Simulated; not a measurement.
A set of 12 reactions (substitution), with CCSD(T)/CBS values in kJ/mol:

```
                                                                                  reaction     ΔE
                                                         `FCCCOCF` + NH₃ → `NCOCF` + `CCF`   15.9
                `CC[SiH2][TeH]` + `[OH][Sb]([F])[F]` → `C[O][Sb]([F])[F]` + `C[SiH2][TeH]`   45.1
                                                          `CCCCCC` + HCl → `CCCCCl` + `CC`   12.2
                     `[NH2][GaH][SiH2]C=O` + `N[SiH3]` → `O=CN[SiH3]` + `[NH2][GaH][SiH3]`  -66.5
                    `C[NH][SnH]([F])[O]C` + `OB(O)Br` → `COB(O)Br` + `C[O][SnH]([NH2])[F]`    8.1
   `[CH3][SbH][SiH3]` + `[F][Sn]([F])([F])[SH]` → `C[S][Sn]([F])([F])[F]` + `[SiH3][SbH2]`   28.3
                                 `[CH3][GeH]([F])[GeH3]` + H₂S → CH₃SH + `[F][GeH2][GeH3]`   56.9
                                             `OCN[SiH3]` + `N=CF` → `OC/N=C\F` + `N[SiH3]`   -4.9
`CO[Si](C)(O)F` + `[OH][Ti]([Cl])([Cl])[Cl]` → `C[O][Ti]([Cl])([Cl])[Cl]` + `C[Si](O)(O)F`  -28.9
          `C[CH](C)[AlH][SH]` + `O[SiH](F)[SiH3]` → `CO[SiH](F)[SiH3]` + `C[CH2][AlH][SH]`   45.7
                                                           `BC(O)O` + NH₃ → `NC(O)O` + BH₃   23.8
               `[CH3][Al]([CH3])[OH]` + `C[NH][AlH2]` → `C[N](C)[AlH2]` + `[CH3][AlH][OH]`   72.5
```

Program: an electronic-structure code. Geometries: PBE0-D4/def2-TZVP. ΔE: electronic, gas phase. CCSD(T)/CBS adds triple-zeta CCSD(T) − MP2 to the extrapolated MP2 energy (def2 sets, frozen cores). This one scheme is used for every species. DFT in def2-TZVPP. B3LYP here is the variant with VWN-RPA as its local correlation; programs differ in this. Elements past krypton have def2 core potentials. For Br, Ga, Ge, Sb, Sn, Te, Ti outer-core shells are correlated without core-valence functions, which leaves a few kJ/mol of doubt a bond. Scalar relativity is left out up to krypton. One conformer a species, not always the lowest. Close contacts that the SMILES don't draw, and that count in the energies: O···B 1.66 Å in `BC(O)O`.

**Question.** Give the mean, mean absolute and largest difference (level minus CCSD(T)/CBS, kJ/mol) for: PBE-D4, PBE0-D4, B3LYP-D4, ωB97X-V, ωB97M-V, B2PLYP, PBE, r2SCAN, PBE0, B3LYP, HF/def2-TZVPP, CCSD/def2-TZVPP, MP2/def2-QZVPP, SCS-MP2/def2-QZVPP. (Best estimate.)

**Answer.** Computed: 
```json
{"level": "PBE-D4", "mean": "-1.8", "mean absolute": "5.8", "largest": "22.7"}
{"level": "PBE0-D4", "mean": "-2.2", "mean absolute": "3.9", "largest": "-8.4"}
{"level": "B3LYP-D4", "mean": "-4.2", "mean absolute": "4.7", "largest": "-9.1"}
{"level": "ωB97X-V", "mean": "-4.0", "mean absolute": "4.9", "largest": "-9.1"}
{"level": "ωB97M-V", "mean": "-1.5", "mean absolute": "3.2", "largest": "5.9"}
{"level": "B2PLYP", "mean": "-4.4", "mean absolute": "4.4", "largest": "-9.6"}
{"level": "PBE", "mean": "-3.2", "mean absolute": "7.0", "largest": "22.7"}
{"level": "r2SCAN", "mean": "-3.2", "mean absolute": "5.8", "largest": "11.8"}
{"level": "PBE0", "mean": "-3.5", "mean absolute": "5.0", "largest": "-10.9"}
{"level": "B3LYP", "mean": "-6.4", "mean absolute": "6.7", "largest": "-16.6"}
{"level": "HF/def2-TZVPP", "mean": "-12.1", "mean absolute": "12.9", "largest": "-50.0"}
{"level": "CCSD/def2-TZVPP", "mean": "-1.7", "mean absolute": "2.5", "largest": "-9.1"}
{"level": "MP2/def2-QZVPP", "mean": "1.0", "mean absolute": "2.6", "largest": "5.3"}
{"level": "SCS-MP2/def2-QZVPP", "mean": "-1.8", "mean absolute": "1.9", "largest": "-5.2"}
```

The largest T1 diagnostic in the set is 0.024, for `[OH][Ti]([Cl])([Cl])[Cl]` (customary mark 0.02).

CCSD(T)/CBS is a level of theory with its own doubt, and the functionals carry their triple-zeta basis error, so these figures describe this set and don't rank the functionals.

Wall times of runs on species here (2 to 20 atoms): PBE-D4/def2-TZVPP single point (46 runs), 0.2 to 7 s each on 2 to 8 threads, plus one NVIDIA H100 GPU for 4 of the runs; B3LYP-D4/def2-TZVPP single point (46 runs), 0.25 to 13 s each on 2 to 8 threads, plus one NVIDIA H100 GPU for 4 of the runs; B97M-V/def2-TZVPP single point (38 runs), 0.55 to 26 s each on 2 to 8 threads; CCSD(T)/def2-QZVPP single point (11 runs), 0.95 s to 5.7 min each on 2 to 4 threads, plus one NVIDIA H100 GPU for 3 of the runs; PBE0-D4/def2-TZVP relaxation (46 runs), 0.6 s to 7.6 min each on 2 to 8 threads, plus one NVIDIA H100 GPU for 6 of the runs; PBE0-D4/def2-TZVP vibrational analysis (38 runs), 1.5 s to 6.4 min each on 2 to 8 threads, plus one NVIDIA H100 GPU for one of the runs. They ran on various AMD EPYC, Arm Neoverse and Intel Xeon processors (where recorded). Some hosts and some GPUs were shared, and the program was a development build.
